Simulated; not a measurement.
Geometry (Å), basis def2-QZVPPD:
```xyz
2

In     0.00000     0.00000    -0.30797
F      0.00000     0.00000     1.67675
```

Output of a run of the program:

```
Functional definition: HF
integrals: 0.63 GiB planned
960 factors; integrals over basis functions are off by at most 1.2e-3 eV
mean field: 0.56 GiB planned
mean field evaluation 1: about -7854.3707 eV, gradient 2.4e1 eV
mean field evaluation 2: about -7854.6156 eV, gradient 2.4e1 eV
mean field evaluation 4: about -7856.6635 eV, gradient 1.9e0 eV
mean field evaluation 8: about -7856.7206 eV, gradient 5.6e-1 eV
mean field evaluation 16: about -7856.7362 eV, gradient 1.1e-2 eV
mean field evaluation 32: about -7856.7363 eV, gradient 1.6e-3 eV
mean field evaluation 64: about -7857.4096 eV, gradient 3.4e-2 eV
mean field evaluation 96: about -7856.7361 eV, gradient 1.8e-2 eV
mean field evaluation 128: about -7856.7363 eV, gradient 1.6e-5 eV
mean field evaluation 160: about -7856.4132 eV, gradient 6.0e-1 eV
mean field evaluation 192: about -7856.7363 eV, gradient 2.4e-6 eV
mean field evaluation 224: about -7856.7362 eV, gradient 5.9e-5 eV
mean field evaluation 256: about -7857.4073 eV, gradient 1.5e-1 eV
mean field evaluation 288: about -7845.7556 eV, gradient 4.0e1 eV
mean field evaluation 320: about -7856.5907 eV, gradient 7.9e-1 eV
mean field evaluation 352: about -7857.3781 eV, gradient 6.8e-1 eV
mean field evaluation 384: about -7856.7362 eV, gradient 6.6e-3 eV
mean field evaluation 416: about -7855.5619 eV, gradient 6.3e-1 eV
mean field evaluation 448: about -7855.5614 eV, gradient 2.3e-2 eV
mean field evaluation 480: about -7855.4315 eV, gradient 6.7e-3 eV
mean field evaluation 512: about -7854.1971 eV, gradient 8.4e-2 eV
mean field evaluation 544: about -7853.6294 eV, gradient 1.3e-3 eV
mean field evaluation 576: about -7845.3806 eV, gradient 4.0e1 eV
mean field evaluation 608: about -7854.1967 eV, gradient 7.0e-2 eV
mean field evaluation 640: about -7852.8039 eV, gradient 5.8e0 eV
mean field evaluation 672: about -7853.1887 eV, gradient 1.7e0 eV
mean field evaluation 704: about -7853.4369 eV, gradient 1.1e0 eV
mean field evaluation 736: about -7853.3562 eV, gradient 2.0e0 eV
mean field evaluation 768: about -7853.6709 eV, gradient 5.9e0 eV
mean field evaluation 800: about -7848.1403 eV, gradient 4.0e1 eV
mean field evaluation 832: about -7857.1878 eV, gradient 2.1e0 eV
mean field evaluation 864: about -7857.4097 eV, gradient 5.7e-3 eV
mean field evaluation 896: about -7856.3036 eV, gradient 7.3e-1 eV
mean field evaluation 928: about -7855.5616 eV, gradient 2.1e-3 eV
mean field evaluation 960: about -7855.8686 eV, gradient 3.3e0 eV
mean field evaluation 992: about -7852.2502 eV, gradient 1.7e-1 eV
mean field evaluation 1024: about -7851.3747 eV, gradient 1.6e0 eV
mean field evaluation 1056: about -7851.4073 eV, gradient 1.5e-2 eV
mean field evaluation 1088: about -7851.4073 eV, gradient 6.3e-3 eV
mean field evaluation 1120: about -7851.4010 eV, gradient 4.1e-3 eV
mean field evaluation 1152: about -7851.4010 eV, gradient 2.2e-3 eV
mean field evaluation 1184: about -7857.4097 eV, gradient 3.2e-3 eV
mean field evaluation 1216: about -7855.5616 eV, gradient 1.2e-2 eV
mean field evaluation 1248: about -7853.9167 eV, gradient 1.7e0 eV
mean field -7857.40966925 eV, -288.7544794015 hartree, gradient 1.1e-6 eV, S^2 0.769838; 18 other end points of the search recorded, 0 dependent functions left out
determinant -7857.40966925 eV, -288.7544794015 hartree, with singles and doubles -7866.90453275 eV, -289.1034091991 hartree
determinant -7856.73625343 eV, -288.7297318264 hartree, with singles and doubles -7866.13205007 eV, -289.0750209844 hartree
determinant -7856.26345792 eV, -288.7123569117 hartree, with singles and doubles -7865.81282297 eV, -289.0632896048 hartree
determinant -7855.56157675 eV, -288.6865632548 hartree, with singles and doubles -7864.92935007 eV, -289.0308225745 hartree
determinant -7855.43155225 eV, -288.6817849423 hartree, with singles and doubles -7864.80126297 eV, -289.0261154603 hartree
determinant -7854.19728992 eV, -288.6364266384 hartree, with singles and doubles -7863.67026942 eV, -288.9845522140 hartree
10 core orbitals not correlated, not the lowest: weight in the atoms' cores, before any rotation towards them, 0.971 or more for the frozen orbitals, at most 0.022 for the correlated occupied ones
reference -7857.40966925 eV, -288.7544794015 hartree; 6, 5 occupied and 138, 139 virtual orbitals, 960 factors
second order -9.29369165 eV of doubles, -0.00000000 eV of singles
coupled cluster: 1.42 GiB planned
cycle   1  -9.35631871 eV  change   -8.7e-1 eV  update   3.0e-2
cycle   2  -9.38613964 eV  change   -3.0e-2 eV  update   8.1e-3
cycle   3  -9.38470474 eV  change    1.4e-3 eV  update   5.2e-3
cycle   4  -9.38518841 eV  change   -4.8e-4 eV  update   1.9e-3
cycle   5  -9.38585256 eV  change   -6.6e-4 eV  update   8.1e-4
cycle   6  -9.38604145 eV  change   -1.9e-4 eV  update   3.9e-4
cycle   7  -9.38596840 eV  change    7.3e-5 eV  update   1.5e-4
cycle   8  -9.38598023 eV  change   -1.2e-5 eV  update   6.8e-5
cycle   9  -9.38599890 eV  change   -1.9e-5 eV  update   3.0e-5
cycle  10  -9.38599133 eV  change    7.6e-6 eV  update   1.2e-5
perturbative correction -0.33431083 eV, -0.0122856965 hartree
Total energy: -7867.12997142 eV, -289.1116939173 hartree
```

**Question.** Write an input that produces this run.

**Answer.** Several could match; the one computed here: 
Input:
```yaml
crystal:
  periodic: [false, false, false]
  atoms:
    - {symbol: In, position_ang: [-0.00000000, -0.00000000, -0.30797384]}
    - {symbol: F, position_ang: [0.00000000, 0.00000000, 1.67674645]}
basis:
  gaussian:
    orbitals: def2-QZVPPD.json
total_charge: -1
magnetization: {spin_polarized: true, initial_magnetization: 1}
correlation: {method: ccsd_t, electrons: outside_noble_gas}
```
A basis named .json is the Basis Set Exchange file of that set.

This state (charge -1, doublet) is run at the relaxed geometry of the species with charge 0 and multiplicity 3.
